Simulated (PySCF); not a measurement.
## How the electrostatic solvation energy scales with the dielectric constant

System: CH₄BClO (SMILES COBCl), singlet, geometry from GFN2-xTB. Level: PySCF with HF/6-31G. Sums are taken with unrounded values, so a last digit can differ.

IEF-PCM at a fixed geometry gives E(solvent) - E(gas) = -5.11 kcal/mol in dimethylsulfoxide (ε = 46.826). Other solvents: chloroform (ε = 4.7113), n-hexane (ε = 1.8819).

### Question
Estimate the other solvents by scaling with f(ε) = (ε - 1)/(2ε + 1) (Onsager, for a dipole).

### Answer
f = 0.4842 for dimethylsulfoxide; each estimate is -5.11 × f(ε)/0.4842.
| solvent | f(ε) | estimate (kcal/mol) | IEF-PCM run (kcal/mol) |
|---|---|---|---|
| chloroform | 0.3561 | -3.76 | -3.68 |
| n-hexane | 0.1851 | -1.95 | -1.87 |
The scaling leaves out higher multipoles, the cavity's shape and the solute's polarisation. Cavity and dispersion terms are in neither column.
